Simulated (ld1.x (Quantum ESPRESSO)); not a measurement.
**Pseudopotential generation for thallium: TM semilocal, PBE, scalar-relativistic.**

ld1.x (Quantum ESPRESSO) 7.5 input, shortened:

```
&input
   title='Tl', zed=81., rel=1, dft='PBE', iswitch=3,
   config='[Xe] 4f14 5d10 6s2 6p1'
 /
 &inputp
   pseudotype=1, tm=.true., lloc=1,
   nlcc=.true., new_core_ps=.true., rcore=2.00
 /
3
6S  1  0   2.00   0.00  2.15  2.15  0.0
5D  3  2  10.00   0.00  2.20  2.20  0.0
6P  2  1   1.00   0.00  2.70  2.70  0.0
 &test
   configts(1)='5d10 6s2 6p1'
 /
```

All-electron outer shells of the reference configuration (PBE, scalar-relativistic, ld1.x):

| shell | level (eV) | outermost node (bohr) | outermost maximum (bohr) |
| --- | --- | --- | --- |
| 4f | -114.03 | – | 0.36 |
| 5p | -76.10 | 0.50 | 0.91 |
| 5d | -15.49 | 0.53 | 1.11 |
| 6s | -9.55 | 1.04 | 2.08 |
| 6p | -2.37 | 1.23 | 2.91 |

Problem. Does the generator finish with these settings?

Solution. Yes, a potential is produced and its reference levels are reproduced.

Problem. Estimate the cutoffs (Ry, on a coarse ladder) from which the occupation-weighted sum of valence levels, in a spherical-Bessel basis at the reference potential, stays within 10 and 1 mRy of its value at 400 Ry.

Solution. 45 Ry and 70 Ry.

Problem. Which valence shell sets the plane-wave cutoff?

Solution. 5d: its level needs 45 Ry to come within 1 mRy, against 25 Ry for 6s.

Problem. Tests: 5d10 6s2 6p0; 5d10 6s1 6p0; 5d10 6s0 6p0; 5d10 6s0 6p3; 5d9 6s0 6p0; 5d10 6s1 6p1; 5d9 6s2 6p2. Which has the largest error in its energy relative to the reference configuration, and how large is it?

Solution. 5d9 6s0 6p0, with -94 meV (all-electron minus pseudo) on +107.88 eV.

The run behind this needed 1.8 s on one thread (processor not recorded).
